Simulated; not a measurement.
Correlation energies from several functionals, in hartree. Species: Cd+ [Kr] 4d10 5s1; B2+ [He] 2s1; Po4+ [Hg]; Kr [Kr]; No [Rn] 5f14 7s2. Method: non-relativistic Kohn-Sham, PBE, spin-polarised, spherical densities, point nucleus; computed with a radial shooting solver on a logarithmic mesh with Libxc functionals. Every spin shell is full or empty, so the densities are truly spherical. Functionals are evaluated on that one density, not self-consistently.

functional	Cd+	B2+	Po4+	Kr	No
PW92	-4.5072	-0.18949	-8.5828	-3.2686	-10.973
VWN5	-4.5273	-0.19042	-8.6174	-3.2833	-11.016
Chachiyo	-4.4470	-0.18594	-8.4932	-3.2210	-10.863
PBEsol	-2.8398	-0.071135	-5.6392	-2.0139	-7.3622
PW91	-2.7116	-0.065173	-5.4138	-1.9113	-7.0723
revTPSS	-2.5401	-0.056388	-5.0795	-1.7946	-6.6612
B95	-3.0501	-0.068225	-6.3019	-2.1117	-8.2706
Tao-Mo	-2.4235	-0.038441	-4.9347	-1.6852	-6.4960

Cost: 5 timed runs behind this needed 0.07 to 0.33 s of wall time each (median 0.2 s), on one thread (processor not recorded).
